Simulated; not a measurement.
Problem. These are the eigenvalues of the occupied orbitals of an atom or ion with whole-number occupations (eV). All-electron calculation, Dirac Kohn-Sham, BLYP, spin-unpolarised, spherical densities, point nucleus. Program: a radial shooting solver on a logarithmic mesh with Libxc functionals.

orbital  eigenvalue
1s1/2     -98469.90
2s1/2     -17917.51
2p1/2     -17235.12
2p3/2     -14482.66
3s1/2     -4397.348
3p1/2     -4088.773
3p3/2     -3466.228
3d3/2     -2967.099
3d5/2     -2836.821
4s1/2     -1052.108
4p1/2     -916.3017
4p3/2     -759.7856
4d3/2     -540.5541
4d5/2     -511.4132
4f5/2     -225.2131
4f7/2     -218.1713
5s1/2     -206.3938
5p1/2     -157.2061
5p3/2     -124.4087
5d3/2      -54.0359
5d5/2      -49.5867
6s1/2      -26.2253
6p1/2      -14.2961
6p3/2      -10.2441
7s1/2       -2.0784

Which element is it, and in what charge state? The configuration may be excited. Open shells, if any, fill j = l - 1/2 first.

Solution. Z = 86, radon, charge 0: Rn in [Xe] 4f14 5d10 6s1 6p6 7s1. The list shows which subshells hold electrons but not how many an open one holds; the 1s level, -3618.7 hartree, gives Z - s = 85.1 by -(Z - s)^2/2, which with screening and relativity narrows Z to a few neighbours, and the depths of the outer levels then fix element, charge and occupations together.

The calculation behind this needed 0.28 s of wall time on one thread of Arm Neoverse N1. The host was shared, so the time is rough.
